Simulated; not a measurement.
Nudged elastic band run: H6OSSn

The input (input.yaml):

```yaml
crystal:
  periodic: [false, false, false]
  atoms:
    - { symbol: Sn, position_ang: [-0.505554, 0.758764, -1.154677] }
    - { symbol: O, position_ang: [0.579846, 0.933158, 0.540793] }
    - { symbol: H, position_ang: [0.316298, -0.466235, -2.015325] }
    - { symbol: H, position_ang: [-0.425939, 2.285293, -1.949468] }
    - { symbol: H, position_ang: [-2.123995, 0.353094, -0.748058] }
    - { symbol: H, position_ang: [0.423504, -0.844095, 1.468284] }
    - { symbol: S, position_ang: [0.122133, -2.157491, 1.684854] }
    - { symbol: H, position_ang: [0.340123, 1.711565, 1.06318] }
    - { symbol: H, position_ang: [1.273585, -2.574152, 1.110317] }
basis:
  gaussian: { orbitals: def2-SVP }
hamiltonian:
  xc: b3lyp
neb:
  order_check: false
  images: 7
  f_tol: 0.05
  max_iterations: 60
  final_atoms:
    - { symbol: Sn, position_ang: [-0.80910757, -0.07328377, -0.98741796] }
    - { symbol: O, position_ang: [1.60828787, 1.1006045, 0.85789376] }
    - { symbol: H, position_ang: [0.66644283, -0.18659602, -1.84420591] }
    - { symbol: H, position_ang: [-1.26687635, 1.51451972, -0.54595516] }
    - { symbol: H, position_ang: [-2.0796237, -0.80747015, -1.89553556] }
    - { symbol: H, position_ang: [1.23992339, 0.3058668, 1.28384617] }
    - { symbol: S, position_ang: [-0.63919984, -1.3211865, 1.14628859] }
    - { symbol: H, position_ang: [1.23459241, 1.82244854, 1.38262421] }
    - { symbol: H, position_ang: [0.04556196, -2.35500213, 0.60236186] }
  initial_path:
    images:
      - { positions_ang: [[-0.505554, 0.758764, -1.154677], [0.579846, 0.933158, 0.540793], [0.316298, -0.466235, -2.015325], [-0.425939, 2.285293, -1.949468], [-2.123995, 0.353094, -0.748058], [0.423504, -0.844095, 1.468284], [0.122133, -2.157491, 1.684854], [0.340123, 1.711565, 1.06318], [1.273585, -2.574152, 1.110317]] }
      - { positions_ang: [[-0.51028111, 0.62410835, -1.11270877], [0.63500848, 0.94822461, 0.61986681], [0.32159178, -0.54140581, -2.03173154], [-0.38951076, 2.16867442, -1.8420512], [-2.14683665, 0.272531, -0.76998779], [0.46969952, -0.66335219, 1.46068042], [0.04904992, -2.04270706, 1.53731697], [0.37422945, 1.70353653, 1.15724749], [1.19705037, -2.46970885, 0.98126761]] }
      - { positions_ang: [[-0.51500821, 0.4894527, -1.07074055], [0.69017096, 0.96329122, 0.69894063], [0.32688556, -0.61657662, -2.04813807], [-0.35308251, 2.05205584, -1.7346344], [-2.16967831, 0.191968, -0.79191757], [0.51589505, -0.48260938, 1.45307684], [-0.02403316, -1.92792313, 1.38977995], [0.40833589, 1.69550805, 1.25131497], [1.12051573, -2.3652657, 0.85221821]] }
      - { positions_ang: [[-0.51973532, 0.35479706, -1.02877232], [0.74533344, 0.97835783, 0.77801444], [0.33217933, -0.69174743, -2.06454461], [-0.31665427, 1.93543725, -1.62721761], [-2.19251996, 0.111405, -0.81384736], [0.56209057, -0.30186657, 1.44547326], [-0.09711623, -1.81313919, 1.24224292], [0.44244234, 1.68747958, 1.34538246], [1.0439811, -2.26082255, 0.72316882]] }
      - { positions_ang: [[-0.52446242, 0.22014141, -0.9868041], [0.80049592, 0.99342445, 0.85708825], [0.33747311, -0.76691824, -2.08095114], [-0.28022602, 1.81881867, -1.51980081], [-2.21536162, 0.030842, -0.83577714], [0.6082861, -0.12112376, 1.43786967], [-0.17019931, -1.69835525, 1.09470589], [0.47654878, 1.67945111, 1.43944994], [0.96744646, -2.15637939, 0.59411942]] }
      - { positions_ang: [[-0.59562371, 0.14678512, -0.98695756], [1.00244391, 1.02021946, 0.85728963], [0.41971554, -0.62183768, -2.02176483], [-0.52688861, 1.74274393, -1.2763394], [-2.18142714, -0.17873603, -1.10071675], [0.76619542, -0.01437612, 1.3993638], [-0.28744944, -1.60406306, 1.10760157], [0.66605969, 1.71520047, 1.42524351], [0.73697534, -2.20603508, 0.59618003]] }
      - { positions_ang: [[-0.666785, 0.07342882, -0.98711103], [1.2043919, 1.04701447, 0.85749101], [0.50195797, -0.47675713, -1.96257853], [-0.77355119, 1.6666692, -1.03287799], [-2.14749266, -0.38831407, -1.36565635], [0.92410474, 0.09237152, 1.36085792], [-0.40469957, -1.50977088, 1.12049724], [0.8555706, 1.75094982, 1.41103708], [0.50650421, -2.25569076, 0.59824064]] }
      - { positions_ang: [[-0.73794629, 7.253e-05, -0.98726449], [1.40633989, 1.07380949, 0.85769238], [0.5842004, -0.33167658, -1.90339222], [-1.02021377, 1.59059446, -0.78941657], [-2.11355818, -0.59789211, -1.63059595], [1.08201407, 0.19911916, 1.32235205], [-0.52194971, -1.41547869, 1.13339292], [1.0450815, 1.78669918, 1.39683064], [0.27603308, -2.30534644, 0.60030125]] }
      - { positions_ang: [[-0.80910757, -0.07328377, -0.98741796], [1.60828787, 1.1006045, 0.85789376], [0.66644283, -0.18659602, -1.84420591], [-1.26687635, 1.51451972, -0.54595516], [-2.0796237, -0.80747015, -1.89553556], [1.23992339, 0.3058668, 1.28384617], [-0.63919984, -1.3211865, 1.14628859], [1.23459241, 1.82244854, 1.38262421], [0.04556196, -2.35500213, 0.60236186]] }
```

Command:

```bash
$ dft run input.yaml --threads 2 --pin off --max-ram 3072MiB --backend cpu --events-out ev --progress --plain --runs-dir out
```

Output, in part (warnings, iteration lines, the closing report on the highest movable image, with atoms numbered from 0):

```
NEB end point (image 0): max|allowed force component| = 1.482e-2 eV/Å (the criterion of neb.relax_end_points is 1.000e-2)
NEB end point (image 8): max|allowed force component| = 1.578e-2 eV/Å (the criterion of neb.relax_end_points is 1.000e-2)
NEB iter   1: max|band force component| = 3.380e0 eV/Å  barrier→ = 0.8809 eV  barrier← = 1.3479 eV  Δτ_max = 0.2000 Å  (213 SCF iters)
NEB iter   2: max|band force component| = 2.236e0 eV/Å  barrier→ = 0.7278 eV  barrier← = 1.1948 eV  Δτ_max = 0.2000 Å  (202 SCF iters)
NEB iter   3: max|band force component| = 1.619e0 eV/Å  barrier→ = 0.6328 eV  barrier← = 1.0998 eV  Δτ_max = 0.2000 Å  (185 SCF iters)
NEB iter   4: max|band force component| = 4.404e0 eV/Å  barrier→ = 0.6546 eV  barrier← = 1.1216 eV  Δτ_max = 0.1004 Å  (185 SCF iters)
NEB iter   5: max|band force component| = 5.853e-1 eV/Å  barrier→ = 0.6099 eV  barrier← = 1.0769 eV  Δτ_max = 0.2000 Å  (180 SCF iters)
NEB iter   6: max|band force component| = 6.910e0 eV/Å  barrier→ = 0.6030 eV  barrier← = 1.0700 eV  Δτ_max = 0.1018 Å  (198 SCF iters)
NEB iter   7: max|band force component| = 1.538e0 eV/Å  barrier→ = 0.5085 eV  barrier← = 0.9755 eV  Δτ_max = 0.1975 Å  (181 SCF iters)
NEB iter   8: max|band force component| = 1.597e0 eV/Å  barrier→ = 0.4812 eV  barrier← = 0.9482 eV  Δτ_max = 0.1027 Å  (186 SCF iters)
NEB iter   9: max|band force component| = 7.891e-1 eV/Å  barrier→ = 0.4188 eV  barrier← = 0.8858 eV  Δτ_max = 0.1912 Å  (182 SCF iters)
NEB iter  10: max|band force component| = 6.396e-1 eV/Å  barrier→ = 0.3604 eV  barrier← = 0.8274 eV  Δτ_max = 0.1997 Å  (183 SCF iters)
NEB iter  11: max|band force component| = 1.990e0 eV/Å  barrier→ = 0.4313 eV  barrier← = 0.8983 eV  Δτ_max = 0.1028 Å  (191 SCF iters)
NEB iter  12: max|band force component| = 1.568e0 eV/Å  barrier→ = 0.4208 eV  barrier← = 0.8878 eV  Δτ_max = 0.1021 Å  (181 SCF iters)
NEB iter  13: max|band force component| = 6.020e-1 eV/Å  barrier→ = 0.3929 eV  barrier← = 0.8599 eV  Δτ_max = 0.1016 Å  (180 SCF iters)
NEB iter  14: max|band force component| = 5.219e-1 eV/Å  barrier→ = 0.3655 eV  barrier← = 0.8325 eV  CI = image 2  Δτ_max = 0.1002 Å  (179 SCF iters)
NEB iter  15: max|band force component| = 5.483e-1 eV/Å  barrier→ = 0.4457 eV  barrier← = 0.9127 eV  CI = image 2  Δτ_max = 0.0512 Å  (186 SCF iters)
NEB iter  16: max|band force component| = 3.073e-1 eV/Å  barrier→ = 0.4764 eV  barrier← = 0.9434 eV  CI = image 2  Δτ_max = 0.1031 Å  (177 SCF iters)
NEB iter  17: max|band force component| = 1.433e0 eV/Å  barrier→ = 0.5023 eV  barrier← = 0.9693 eV  CI = image 2  Δτ_max = 0.0502 Å  (181 SCF iters)
NEB iter  18: max|band force component| = 2.613e-1 eV/Å  barrier→ = 0.5125 eV  barrier← = 0.9795 eV  CI = image 2  Δτ_max = 0.0999 Å  (176 SCF iters)
NEB iter  19: max|band force component| = 1.863e-1 eV/Å  barrier→ = 0.5200 eV  barrier← = 0.9870 eV  CI = image 2  Δτ_max = 0.0660 Å  (176 SCF iters)
NEB iter  20: max|band force component| = 1.148e-1 eV/Å  barrier→ = 0.5224 eV  barrier← = 0.9894 eV  CI = image 2  Δτ_max = 0.0499 Å  (170 SCF iters)
NEB iter  21: max|band force component| = 2.704e-1 eV/Å  barrier→ = 0.5214 eV  barrier← = 0.9884 eV  CI = image 2  Δτ_max = 0.0250 Å  (172 SCF iters)
NEB iter  22: max|band force component| = 5.186e-2 eV/Å  barrier→ = 0.5201 eV  barrier← = 0.9871 eV  CI = image 2  Δτ_max = 0.0210 Å  (173 SCF iters)
NEB iter  23: max|band force component| = 3.851e-2 eV/Å  barrier→ = 0.5196 eV  barrier← = 0.9866 eV  CI = image 2  Δτ_max = 0.0000 Å  (345 SCF iters)
Total energy: -18808.12147685 eV, -691.1857156716 hartree
Atom 0 at    -0.474525     0.336010    -0.970427 Å, force     0.004502    -0.015001     0.000851 eV/Å
Atom 1 at     0.697927     0.856893     0.759092 Å, force    -0.011882    -0.005776     0.027930 eV/Å
Atom 2 at     0.423941    -0.692610    -1.994928 Å, force    -0.002036    -0.003454    -0.003810 eV/Å
Atom 3 at    -0.335675     1.960153    -1.574077 Å, force     0.002630     0.011576    -0.005929 eV/Å
Atom 4 at    -2.136576     0.052605    -0.678136 Å, force    -0.005313     0.001507     0.003709 eV/Å
Atom 5 at     0.457529    -0.195324     1.289232 Å, force    -0.004174    -0.003517    -0.013076 eV/Å
Atom 6 at    -0.139038    -1.746019     1.182438 Å, force     0.010196     0.007590    -0.004820 eV/Å
Atom 7 at     0.464605     1.658471     1.256060 Å, force     0.007147     0.007542    -0.006645 eV/Å
Atom 8 at     1.041814    -2.230277     0.730646 Å, force    -0.001071    -0.000468     0.001789 eV/Å
Dipole moment:     0.017048     0.550475    -0.196726 e Å
```

The forces met the threshold. A vibrational analysis at the climbing image gives one clearly imaginary mode, 839i cm⁻¹: a first-order saddle point. The orbitals stay closed-shell, which can raise the energy where a bond breaks towards radicals; this wasn't checked here.

Final band (atoms are numbered from 1 in the order of the input):

| image | path coordinate (Å) | energy (kJ/mol) | Sn1–O2 (Å) | H6–S7 (Å) | Sn1–S7 (Å) |
| --- | --- | --- | --- | --- | --- |
| 0 | 0.00 | 0.0 | 2.02 | 1.36 | 4.12 |
| 1 | 0.78 | 5.7 | 2.03 | 1.38 | 3.55 |
| 2 | 1.57 | 50.1 | 2.15 | 1.66 | 3.01 |
| 3 | 2.28 | 14.4 | 2.45 | 2.11 | 2.65 |
| 4 | 3.00 | -15.4 | 3.00 | 2.30 | 2.51 |
| 5 | 3.72 | -34.7 | 3.50 | 2.45 | 2.48 |
| 6 | 4.43 | -39.7 | 3.49 | 2.48 | 2.48 |
| 7 | 5.15 | -43.5 | 3.33 | 2.49 | 2.48 |
| 8 | 5.87 | -45.1 | 3.26 | 2.49 | 2.48 |

Time of the run: 4.5 min on 2 threads of Intel(R) Xeon(R) Platinum 8488C (Sapphire Rapids) (shared host), peak memory 0.21 GiB.
